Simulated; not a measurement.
The input:
Input:
```yaml
crystal:
  periodic: [false, false, false]
  atoms:
    - {symbol: O, position_ang: [1.10385028, -0.07317263, -0.13629678]}
    - {symbol: Si, position_ang: [-0.40797618, 0.05780856, 0.04472453]}
    - {symbol: H, position_ang: [-1.06470779, 1.35524447, -0.10446649]}
    - {symbol: H, position_ang: [-0.88650509, -0.59908882, 1.32165800]}
    - {symbol: H, position_ang: [-1.16792280, -0.98009444, -0.75296067]}
basis:
  gaussian:
    orbitals: cc-pVQZ
hamiltonian:
  xc: r2scan
magnetization: {spin_polarized: true, initial_magnetization: 1}
```

Q: What total energy does R2SCAN/cc-pVQZ give?

A: -366.4362 Eh

Q: Estimate the number of basis functions that R2SCAN/cc-pVQZ returns for this input.

A: 204

Q: Roughly what does it cost on one core?

A: around 13 core-seconds (rough).
